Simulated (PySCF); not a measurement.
## Assignment exercise: C6H11NSi

Atoms are numbered as in `[CH:1]#[C:2][CH2:3]/[CH:4]=[N:5]\[SiH:6]([CH3:7])[CH3:8]`. Each H is labelled by its parent atom.

[PySCF 2.14: GFN2-xTB structure; PBE0/pcSseg-1 with gauge-including orbitals; relativity neglected; single conformer; isolated molecule; averaged over atoms made equivalent by symmetry, fast rotation or ring inversion]

δ = σ(ref) − σ, references computed at the same level: 13C (σ = 186.93 ppm), 1H (σ = 31.72 ppm) against TMS.

Q: Assign these signals to the numbered atoms. 13C{1H} NMR (computed): δ 170.9, 81.5, 80.0, 32.8, -0.7.

A: 
| δ (ppm) | atoms | environment | reason |
| --- | --- | --- | --- |
| 170.9 | C4 | C=N carbon | – |
| 81.5 | C2 | alkyne carbon | the triple bond shields along its axis, which puts it between sp3 and sp2 carbons |
| 80.0 | C1 | terminal alkyne carbon | the triple bond shields along its axis, which puts it between sp3 and sp2 carbons |
| 32.8 | C3 | propargylic sp3 CH2 | a saturated carbon with 2 carbon neighbours and no heteroatom attached |
| -0.7 | C7/C8 | methyl carbon bonded to Si | an electropositive neighbour leaves it electron-rich and shielded |

C2 and C1 lie closer than the usual error of such a calculation, so a measured spectrum could show them in the other order.

Q: Assign these signals to the numbered atoms. 1H NMR (500 MHz, computed): δ 8.48 (t, 1H), 5.48 (sept, 1H), 3.14 (m, 2H), 1.68 (t, 1H), 0.22 (d, 6H).

A: 
| δ (ppm) | atoms | environment | reason |
| --- | --- | --- | --- |
| 8.48 | H(C4) | hydrogen on a C=N carbon | – |
| 5.48 | H(Si6) | hydrogen on a silicon bonded to 2 C, N | – |
| 3.14 | H(C3) | hydrogen on a propargylic sp3 CH2 | – |
| 1.68 | H(C1) | hydrogen on a terminal alkyne carbon | it lies on the axis of the triple bond, in its shielding cone |
| 0.22 | H(C7)/H(C8) | hydrogen on a methyl carbon bonded to Si | an electropositive neighbour shields it, as in TMS itself |

Shifts are as computed. Against solution values, carbons near 30 ppm lie about +3 ppm off and those near 130 ppm about +5 ppm. Of 1309 compounds with measured shifts, 239 miss one by over three times the rms of a fit or turn the order of signals round; such compounds aren't used in these exercises. Multiplicities follow the n + 1 count of equivalent neighbours, as no J values were calculated; m marks all less simple cases, F and P coupling included.

Run time: the PBE0/pcSseg-1 NMR shielding run behind this (19 atoms in its input) took 46 s on one thread of Arm Neoverse V1, with a peak memory of 0.88 GiB. The host was shared with other jobs, which can slow a run.
